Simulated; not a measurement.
HBe (SMILES [BeH+]), charge +1, singlet, geometry from GFN2-xTB (such geometries of metal compounds can be far from the true shape); SVWN5/3-21G.

A correct input:

Input for the program:
Input:
```yaml
crystal:
  periodic: [false, false, false]
  atoms:
    - {symbol: Be, position_ang: [-0.00000000, -0.00000000, -0.27954705]}
    - {symbol: H, position_ang: [0.00000000, 0.00000000, 1.11818818]}
basis:
  gaussian:
    orbitals: 3-21G.json
hamiltonian:
  xc: {name: SVWN5}
total_charge: 1
```
The basis file holds 3-21G in the JSON format of the Basis Set Exchange.

It converges to -14.61958 Eh.

Edit:
```diff
   atoms:
-    - {symbol: Be, position_ang: [-0.00000000, -0.00000000, -0.27954705]}
+    - {symbol: Be, position: [-0.00000000, -0.00000000, -0.27954705]}
```

Problem. Predict the outcome of the edited job.

Solution. position was typed without its unit. The program stops before any SCF cycle: `Error: invalid value for 'crystal.atoms': an atom of a molecule in open space has symbol and position_ang alone`.

Edit:
```diff
   xc: {name: SVWN5}
-total_charge: 1
+total_charge: 2
```

Problem. What happens when this is run?

Solution. The charge was typed as 2. The run ends without an error, but with the wrong result: -13.87465 Eh against -14.61958 Eh for the correct input (467.5 kcal/mol). Signs: <S^2> 0.75 in place of 0.00.

Edit:
```diff
   xc: {name: SVWN5}
-total_charge: 1
+total_charge: 1.5
```

Problem. What happens when this is run?

Solution. The charge isn't a whole number. The program stops before any SCF cycle: `Error: invalid value for 'total_charge': a molecule in open space takes a whole number`.

Edit:
```diff
 total_charge: 1
+accuracy: tight
```

Problem. What does the program do after this edit?

Solution. accuracy has a value that isn't offered. The program stops before any SCF cycle: `Error: YAML parse error: error: line 12 column 1: unknown variant 'tight', expected one of low, medium, high`.
